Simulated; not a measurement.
The structure below was handed to an optimiser as a first guess. HfH2(OH)2, start shape: square pyramidal with the centre at the apex.

```xyz
7

Hf    -0.4594    -0.3533     0.8707
O      1.6998    -0.3533    -0.1361
H      2.4429    -0.3533     0.4874
O     -0.4594     1.8059    -0.1361
H     -0.4594     1.8059    -1.1061
H     -2.3050    -0.3533     0.0101
H     -0.4594    -2.1989     0.0101
```
Charge 0, spin multiplicity 1.

Problem. Does this structure survive relaxation with B3LYP (VWN5)/def2-TZVP with def2 ECPs, restricted, and what comes out?

Solution. After 16 energy evaluations the energy has fallen by 527.4 kJ/mol and the intended bonds are there, in a shape that is tetrahedral. The end point (C2v): minimum.

Final distances Hf1–O2 1.919 Å, Hf1–O4 1.919 Å, Hf1–H6 1.868 Å, Hf1–H7 1.868 Å; angles at Hf1 107, 107, 107, 107, 109, 118°.

Spin–orbit coupling is left out, which matters for heavy atoms. Bonds are judged by distance (1.2 times the sum of covalent radii, 1.32 for bridging hydrogen, 1.5 where pieces are held stiffly; atoms across a flat four-ring of two O, N, S or halogen bridges, and doubly bridged s-block atoms, are not joined).
